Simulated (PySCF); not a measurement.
Species: C4H10NSi2 (doublet state).
Cartesian coordinates in Å at the GFN2-xTB level; atoms count from 1:
```xyz
17
C4H10NSi2 angstrom
C      3.650    0.415   -1.797
C      2.696   -0.168   -1.355
Si     1.192   -0.968   -0.627
Si    -0.248    0.683    0.169
N      0.677    1.501    1.382
C     -1.743    0.022    1.002
C     -2.873   -0.598    0.273
H      4.491    0.911   -2.191
H      0.589   -1.762   -1.711
H      1.701   -1.916    0.376
H     -0.684    1.552   -0.952
H      1.613    1.790    1.150
H      0.229    2.222    1.924
H     -1.760   -0.115    2.074
H     -2.827   -0.383   -0.792
H     -2.880   -1.686    0.403
H     -3.829   -0.237    0.662
```

The hyperfine couplings belong to this conformer and change with its torsions.

As a line formula: `C#C[SiH2][Si@H](N)[CH]C` [radical].

Method: UKS B3LYP, pcH-1 on C H N Si, non-relativistic, mean-field spin-orbit, GIAO in PySCF. Isolated species at its GFN2-xTB geometry (one conformer only). The geometry wasn't refined by DFT: couplings that depend on bond lengths, twists or pyramidal angles can differ widely from those at the functional's own minimum. The SCF solution wasn't tested for stability.

The Mulliken spin populations are largest on C6 (+0.97) and C7 (-0.08). No atom but C6 exceeds +0.15. The positive populations add up to 1.15 and the negative ones to -0.15, together 2S = 1. The angles at C6 add up to 358.9°, so it is planar; its axial dipolar tensor and the negative coupling of its proton fit spin in a p orbital normal to that plane.

Find Q in a(H) = Q·ρ(C) for the protons on the planar carbons that carry spin.

```csv
H,C,ρ(C),a(H) (G),a/ρ (G)
H14,C6,+0.973,-18.84,-19.4
```

One proton gives one ratio, Q = -19.4 G, and no test of linearity. In every row coupling and population have opposite signs.

List the C–H protons on four-coordinate carbons next to a three-coordinate spin centre, with their couplings and θ (C–H bond against the normal to the plane of the centre's neighbours, projected along the bond that joins the two).

```
β H  on  centre  θ (°)  cos²θ   a (G)
H15  C7      C6     81   0.03   +1.42
H16  C7      C6     22   0.87  +46.41
H17  C7      C6     41   0.58  +33.95
```

Fitting the Heller–McConnell form a = ρ(B0 + B2 cos²θ), with Mulliken ρ = 0.97, gives B0 = 0.6 G and B2 = 55.9 G, with a largest miss of 1.9 G. By this fit the coupling would be 55.0 G at θ = 0° and 0.6 G at 90°.

What would the freely rotating methyl group on C7 show?

Three equal couplings, a 1:3:3:1 quartet. The mean of the three values of this geometry estimates the splitting: 27.3 G, or 76.4 MHz (three bonds 120° apart have a mean cos²θ of 1/2 at any torsion).

Couplings in gauss use g_iso = 2.0027.

Time: 85 s wall (grids of density and orbitals included); peak memory 1.0 GiB. Hardware: one thread, Arm Neoverse V2 (aarch64), no GPU, shared host with 96 logical CPUs at a one-minute load of 20.
